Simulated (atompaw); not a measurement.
**Logarithmic derivatives: neodymium, PAW (atompaw)**

| Property | Result |
| --- | --- |
| Element | neodymium (Nd) |
| Generator | atompaw 4.2.0.5 |
| Type | PAW |
| Functional | PBEsol |
| Relativity | scalar-relativistic |
| Frozen core | [Xe] |
| Valence charge | 6 |
| Reference configuration | 4f4 5d0 6s0 6p0 (charge +2) |
| Partial waves | 6s (bound, empty): rc 3.00 bohr; 6s channel at -0.35 Ry: rc 3.00 bohr; 6p (bound, empty): rc 3.00 bohr; 6p channel at 0.7 Ry: rc 3.00 bohr; 5d (bound, empty): rc 3.00 bohr; 5d channel at 0.9 Ry: rc 3.00 bohr; 4f (bound): rc 1.95 bohr; 4f channel at -0.75 Ry: rc 1.95 bohr |
| Local potential | bessel scheme, radius 2.75 bohr |
| Core correction | smooth core density matched at 2.70 bohr |
| Augmentation charge | besselshape compensation charge, radius 2.45 bohr; PAW radius 3.00 bohr; waves and projectors: custom polynom vanderbiltortho |

The phase is arctan(r·u′/u) with u = r·R(r), unwrapped; energies in Ry, scanned from -3 to 5 Ry. A pole is an energy at which the radial function vanishes at the test radius. The pseudo phase is shifted by a multiple of π to meet the all-electron one at the reference energy, and phase errors are pseudo minus all-electron; the curves can meet again beyond the range given. Levels narrower than the energy grid can be missing from the lists of poles.

| channel | radius (bohr) | reference energy (Ry) | poles, all-electron | poles, pseudo | unbroken range about the reference energy with phases within 0.05 rad | phase error 1 Ry above the reference energy (rad) |
| --- | --- | --- | --- | --- | --- | --- |
| s | 3.01 | -0.97 | 1.73 | 1.69 | below 3.4 | -0.000 |
| p | 3.01 | -0.70 | -2.38, 2.97 | -2.37, 2.98 | above -2.5 | +0.000 |
| d | 3.01 | -0.99 | -0.26 | -0.26 | the whole range | +0.000 |
| f | 3.01 | -1.07 | -1.02, 2.39 | -1.02, 2.78 | below 0.5 | +0.002 |

Note: ghost states, extra bound levels that the all-electron valence spectrum of the same l lacks: s at -60.9 eV, p at -34.7 eV. A true bound ghost makes a file unfit for plane-wave use.

Phases in the f channel:

```
E (Ry)  all-electron  pseudo
 -3.00         1.367   1.367
 -2.52         1.345   1.346
 -2.04         1.313   1.313
 -1.56         1.252   1.252
 -1.08        -1.057  -1.057
 -0.60        -1.906  -1.905
 -0.12        -2.104  -2.102
  0.36        -2.665  -2.637
  0.84        -3.949  -3.879
  1.32        -4.440  -4.396
  1.80        -4.607  -4.569
  2.28        -4.696  -4.655
  2.76        -4.762  -4.711
  3.24        -4.825  -4.753
  3.72        -4.907  -4.791
  4.20        -5.059  -4.829
  4.68        -5.559  -4.873
```

Cost: the atompaw run behind this needed 5.8 s of wall time on one thread (processor not recorded).
